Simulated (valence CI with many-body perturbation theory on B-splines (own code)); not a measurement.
**At52+: electric-dipole lines**

Method: relativistic CI+MBPT: five valence electrons over a frozen Dirac-Fock core [Ar] 3d10, radial functions for each j: 9 s, 9 p, 8 d, 6 f, 3 g, 1 h, with the one-electron correlation potential Σ1, the two-electron term Σ2, the three-electron term Σ3, Breit, model QED; selected CI, second order for the rest (own B-spline code, finite nucleus).

No measured spectrum was set against this ion. As an estimate, large intervals hold to a few tenths of a per cent, small ones and those within an open d or f shell to about a per cent. Among the levels kept, up to 340 cm⁻¹ of a level comes from second order outside the variational space, and about a tenth of that is noise between levels of different J, which matters for small intervals.

Lines 51 to 100 of 207 in falling wavelength, among levels below 44.980 Ry, chosen from the strongest by gf and those to the six lowest levels. Wavelengths and rates use the calculated energies. Electric multipoles are in the length gauge, E1 and E2 with the static RPA response of the core. Weak lines are less certain than strong ones. Lines between different terms over intervals too small for the method are left out, as are lines whose strength nearly cancels. The highest levels of a list are the least certain.

Levels are named by their leading jj configuration (3d3/2^4 stands for four electrons in 3d with j = 3/2), which in mixed levels can hold well under half, so a name can repeat and another be missing. Letters in brackets count levels of one name in rising energy.

```csv
λ vac (nm),Upper,Lower,A (s⁻¹),S (a.u.) with core polarisation,S without
8.687,(4s 4p1/2^2 4p3/2 4d3/2) J=3/2 [b],(4s^2 4p1/2 4p3/2 4d3/2) J=3/2 [a],3.74e+09,4.84e-03,5.11e-03
8.654,(4s 4p1/2^2 4p3/2 4d5/2) J=7/2 [a],(4s^2 4p1/2 4p3/2 4d5/2) J=7/2 [a],7.25e+09,1.86e-02,1.96e-02
8.635,(4s 4p1/2^2 4p3/2 4d3/2) J=3/2 [b],(4s^2 4p1/2 4p3/2 4d3/2) J=5/2 [a],2.89e+10,3.68e-02,3.88e-02
8.627,(4s 4p1/2 4p3/2^3) J=3/2 [b],(4s^2 4p3/2^3) J=3/2,3.21e+10,4.07e-02,4.31e-02
8.597,(4s 4p1/2^2 4p3/2 4d5/2) J=7/2 [b],(4s^2 4p1/2 4p3/2 4d5/2) J=9/2,3.79e+10,9.51e-02,1.00e-01
8.525,(4s 4p1/2^2 4p3/2 4d3/2) J=5/2 [b],(4s^2 4p1/2 4p3/2 4d3/2) J=7/2,5.37e+10,9.84e-02,1.04e-01
8.449,(4s 4p1/2^2 4p3/2^2) J=1/2,(4s^2 4p1/2 4p3/2^2) J=3/2,1.58e+08,9.42e-05,9.84e-05
8.336,(4s 4p1/2^2 4p3/2^2) J=3/2,(4s^2 4p1/2 4p3/2^2) J=3/2,1.85e+10,2.12e-02,2.24e-02
8.249,(4s 4p1/2^2 4p3/2 4d5/2) J=3/2 [b],(4s^2 4p1/2 4p3/2 4d5/2) J=5/2 [a],1.20e+10,1.33e-02,1.41e-02
8.220,(4s 4p1/2^2 4p3/2 4d3/2) J=1/2 [b],(4s^2 4p1/2 4p3/2 4d3/2) J=1/2 [a],8.98e+09,4.92e-03,5.19e-03
8.213,(4s 4p1/2^2 4p3/2 4d3/2) J=1/2 [b],(4s^2 4p1/2 4p3/2 4d3/2) J=3/2 [a],4.09e+10,2.24e-02,2.36e-02
8.190,(4s 4p1/2^2 4p3/2 4d3/2) J=5/2 [b],(4s^2 4p1/2 4p3/2 4d3/2) J=3/2 [a],4.63e+09,7.53e-03,7.94e-03
8.172,(4s 4p1/2^2 4p3/2 4d5/2) J=7/2 [b],(4s^2 4p1/2 4p3/2 4d5/2) J=7/2 [a],1.71e+10,3.68e-02,3.89e-02
7.960,(4s 4p1/2^2 4p3/2 4d5/2) J=5/2 [b],(4s^2 4p1/2 4p3/2 4d5/2) J=3/2 [a],4.12e+09,6.16e-03,6.49e-03
7.808,(4s^2 4p3/2^3) J=3/2,(4s^2 4p1/2^2 4d5/2) J=5/2,2.32e+06,2.18e-06,2.29e-06
7.279,(4s 4p1/2^2 4p3/2 4d3/2) J=5/2 [a],(4s 4p1/2^2 4p3/2^2) J=3/2,6.41e+09,7.32e-03,7.73e-03
7.245,(4s 4p1/2^2 4p3/2 4d3/2) J=3/2 [a],(4s 4p1/2^2 4p3/2^2) J=3/2,5.88e+09,4.42e-03,4.64e-03
7.235,(4s 4p1/2^2 4p3/2 4d3/2) J=1/2 [a],(4s 4p1/2^2 4p3/2^2) J=3/2,1.29e+10,4.83e-03,5.07e-03
7.200,(4s^2 4p1/2 4d3/2^2) J=5/2,(4s^2 4p1/2 4p3/2 4d3/2) J=3/2 [b],3.94e+09,4.35e-03,4.57e-03
7.162,(4s 4p1/2^2 4p3/2 4d3/2) J=3/2 [a],(4s 4p1/2^2 4p3/2^2) J=1/2,8.47e+09,6.14e-03,6.45e-03
7.152,(4s 4p1/2^2 4p3/2 4d3/2) J=1/2 [a],(4s 4p1/2^2 4p3/2^2) J=1/2,7.79e+09,2.81e-03,2.96e-03
7.111,(4s^2 4p1/2 4d3/2^2) J=5/2,(4s^2 4p1/2 4p3/2 4d3/2) J=5/2 [b],9.36e+09,9.96e-03,1.05e-02
6.941,(4s^2 4p1/2 4p3/2 4d3/2) J=3/2 [a],(4s^2 4p1/2 4p3/2^2) J=1/2,6.26e+09,4.13e-03,4.33e-03
6.936,(4s^2 4p1/2 4p3/2 4d3/2) J=1/2 [a],(4s^2 4p1/2 4p3/2^2) J=1/2,5.63e+09,1.85e-03,1.94e-03
6.659,(4s^2 4p1/2 4p3/2 4d3/2) J=5/2 [a],(4s^2 4p1/2 4p3/2^2) J=5/2,1.60e+10,1.39e-02,1.46e-02
6.628,(4s^2 4p1/2 4p3/2 4d3/2) J=3/2 [a],(4s^2 4p1/2 4p3/2^2) J=5/2,1.80e+10,1.03e-02,1.09e-02
6.608,(4s 4p1/2^2 4p3/2 4d3/2) J=3/2 [b],(4s 4p1/2^2 4p3/2^2) J=3/2,2.13e+10,1.21e-02,1.27e-02
6.539,(4s 4p1/2^2 4p3/2 4d3/2) J=3/2 [b],(4s 4p1/2^2 4p3/2^2) J=1/2,6.56e+09,3.62e-03,3.81e-03
6.502,(4s 4p1/2^2 4p3/2 4d3/2) J=5/2 [a],(4s 4p1/2^2 4p3/2^2) J=5/2,2.11e+10,1.72e-02,1.80e-02
6.475,(4s 4p1/2^2 4p3/2 4d3/2) J=3/2 [a],(4s 4p1/2^2 4p3/2^2) J=5/2,3.88e+10,2.08e-02,2.18e-02
6.448,(4s^2 4p1/2 4d3/2^2) J=5/2,(4s^2 4p1/2 4p3/2 4d3/2) J=7/2,4.28e+09,3.40e-03,3.54e-03
6.444,(4s^2 4p1/2 4d3/2^2) J=1/2,(4s^2 4p1/2 4p3/2 4d3/2) J=1/2 [b],2.19e+10,5.77e-03,6.07e-03
6.431,(4s^2 4p1/2 4p3/2 4d3/2) J=5/2 [a],(4s^2 4p1/2 4p3/2^2) J=3/2,3.06e+07,2.41e-05,2.47e-05
6.424,(4s^2 4p1/2 4p3/2 4d3/2) J=7/2,(4s^2 4p1/2 4p3/2^2) J=5/2,2.67e+09,2.80e-03,2.94e-03
6.407,(4s^2 4p1/2 4d3/2^2) J=1/2,(4s^2 4p1/2 4p3/2 4d3/2) J=3/2 [b],9.76e+09,2.53e-03,2.65e-03
6.403,(4s^2 4p1/2 4p3/2 4d3/2) J=3/2 [a],(4s^2 4p1/2 4p3/2^2) J=3/2,1.05e+10,5.42e-03,5.68e-03
6.399,(4s^2 4p1/2 4p3/2 4d3/2) J=1/2 [a],(4s^2 4p1/2 4p3/2^2) J=3/2,1.26e+10,3.25e-03,3.41e-03
6.393,(4s^2 4p1/2^2 4d3/2) J=3/2,(4s^2 4p1/2^2 4p3/2) J=3/2,3.14e+10,1.62e-02,1.70e-02
6.330,(4s 4p1/2^2 4p3/2 4d3/2) J=1/2 [b],(4s 4p1/2^2 4p3/2^2) J=3/2,2.50e+10,6.27e-03,6.58e-03
6.316,(4s 4p1/2^2 4p3/2 4d3/2) J=5/2 [b],(4s 4p1/2^2 4p3/2^2) J=3/2,2.93e+09,2.19e-03,2.29e-03
6.286,(4s 4p1/2^2 4p3/2 4d3/2) J=7/2,(4s 4p1/2^2 4p3/2^2) J=5/2,2.90e+09,2.84e-03,3.01e-03
6.272,(4s^2 4p1/2 4d3/2^2) J=3/2,(4s^2 4p1/2 4p3/2 4d3/2) J=1/2 [b],7.16e+09,3.49e-03,3.65e-03
6.267,(4s 4p1/2^2 4p3/2 4d3/2) J=1/2 [b],(4s 4p1/2^2 4p3/2^2) J=1/2,1.43e+10,3.48e-03,3.64e-03
6.254,(4s^2 4p1/2 4d3/2^2) J=5/2,(4s^2 4p1/2 4p3/2 4d3/2) J=3/2 [a],1.45e+10,1.05e-02,1.10e-02
6.236,(4s^2 4p1/2 4d3/2^2) J=3/2,(4s^2 4p1/2 4p3/2 4d3/2) J=3/2 [b],1.04e+10,4.98e-03,5.21e-03
6.227,(4s^2 4p1/2 4d3/2^2) J=5/2,(4s^2 4p1/2 4p3/2 4d3/2) J=5/2 [a],1.59e+10,1.13e-02,1.19e-02
6.169,(4s^2 4p1/2 4d3/2^2) J=3/2,(4s^2 4p1/2 4p3/2 4d3/2) J=5/2 [b],1.61e+10,7.46e-03,7.83e-03
6.144,(4s^2 4p3/2^2 4d3/2) J=1/2,(4s^2 4p3/2^3) J=3/2,1.58e+10,3.63e-03,3.78e-03
6.058,(4s^2 4p1/2 4p3/2 4d3/2) J=3/2 [b],(4s^2 4p1/2 4p3/2^2) J=1/2,3.16e+09,1.39e-03,1.46e-03
6.025,(4s^2 4p1/2 4p3/2 4d3/2) J=1/2 [b],(4s^2 4p1/2 4p3/2^2) J=1/2,7.99e+08,1.73e-04,1.77e-04
```

Run time: the calculation behind this took 4 min on one thread of Arm Neoverse V1. The host was shared, so the time is rough.
